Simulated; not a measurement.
All-electron atom: Es59+ in [Kr] 4d4. Calculated with a radial shooting solver on a logarithmic mesh with Libxc functionals: scalar-relativistic Kohn-Sham, r2SCAN, spin-polarised, spherical densities, finite nucleus; open shells are filled with parallel spins first (spin-orbit coupling, left out, can overturn this in heavy ions); meta-GGA in the generalised Kohn-Sham scheme; Fermi nuclear charge, rms radius 5.85 fm (estimated from 0.836 A^(1/3) + 0.57 fm).

Radial electron density D(r) = 4 pi r^2 rho(r):

| r (bohr) | D(r) (e/bohr) | spin D(r) |
|---|---|---|
| 0.000647 | 19.13 | -0.000268 |
| 0.0007237 | 22.05 | -0.000307 |
| 0.000816 | 25.60 | -0.000355 |
| 0.00092 | 29.65 | -0.000409 |
| 0.001037 | 34.24 | -0.000470 |
| 0.00117 | 39.41 | -0.000537 |
| 0.001319 | 45.19 | -0.000611 |
| 0.001475 | 51.16 | -0.000686 |
| 0.001663 | 58.18 | -0.000772 |
| 0.001875 | 65.83 | -0.000864 |
| 0.002114 | 74.06 | -0.000959 |
| 0.002384 | 82.81 | -0.00106 |
| 0.002688 | 91.93 | -0.00115 |
| 0.003006 | 100.6 | -0.00123 |
| 0.003389 | 109.9 | -0.00131 |
| 0.003821 | 118.9 | -0.00137 |
| 0.004309 | 127.3 | -0.00140 |
| 0.004858 | 134.6 | -0.00139 |
| 0.005477 | 140.5 | -0.00130 |
| 0.006127 | 144.4 | -0.00111 |
| 0.006908 | 146.6 | -0.000716 |
| 0.007788 | 146.7 | 0.0000207 |
| 0.008781 | 144.6 | 0.00137 |
| 0.009901 | 140.9 | 0.00382 |
| 0.01107 | 136.5 | 0.00788 |
| 0.01249 | 131.8 | 0.0156 |
| 0.01408 | 128.5 | 0.0292 |
| 0.01587 | 127.9 | 0.0531 |
| 0.0179 | 131.2 | 0.0943 |
| 0.02018 | 139.0 | 0.164 |
| 0.02257 | 150.1 | 0.269 |
| 0.02545 | 164.8 | 0.448 |
| 0.02869 | 179.7 | 0.726 |
| 0.03235 | 191.7 | 1.14 |
| 0.03648 | 197.6 | 1.74 |
| 0.04113 | 195.3 | 2.56 |
| 0.046 | 186.1 | 3.53 |
| 0.05186 | 171.6 | 4.76 |
| 0.05848 | 157.8 | 6.07 |
| 0.06593 | 150.2 | 7.25 |
| 0.07434 | 152.5 | 7.98 |
| 0.08315 | 162.5 | 7.93 |
| 0.09375 | 175.5 | 6.86 |
| 0.1057 | 181.6 | 4.81 |
| 0.1192 | 173.3 | 2.29 |
| 0.1344 | 149.6 | 0.326 |
| 0.1515 | 117.6 | 0.128 |
| 0.1695 | 90.44 | 2.30 |
| 0.1911 | 72.73 | 7.03 |
| 0.2154 | 67.87 | 12.9 |
| 0.2429 | 68.78 | 17.6 |
| 0.2739 | 66.04 | 19.2 |
| 0.3088 | 55.04 | 17.1 |
| 0.3454 | 39.41 | 12.8 |
| 0.3894 | 22.64 | 7.77 |
| 0.4391 | 10.43 | 3.80 |
| 0.495 | 3.785 | 1.48 |
| 0.5582 | 1.058 | 0.445 |
| 0.6293 | 0.2221 | 0.101 |
| 0.7039 | 0.03895 | 0.0193 |
| 0.7936 | 0.004308 | 0.00233 |
| 0.8948 | 0.0003237 | 0.000192 |

D(r) has 4 maxima, at r = 0.00736, 0.0374, 0.106, 0.245 bohr, and minima at 0.0153, 0.0681, 0.217 bohr, inside which lie 1.81, 10.75, 29.58 electrons.

Timing: the run behind this took 0.24 s of wall time on one thread (processor not recorded).
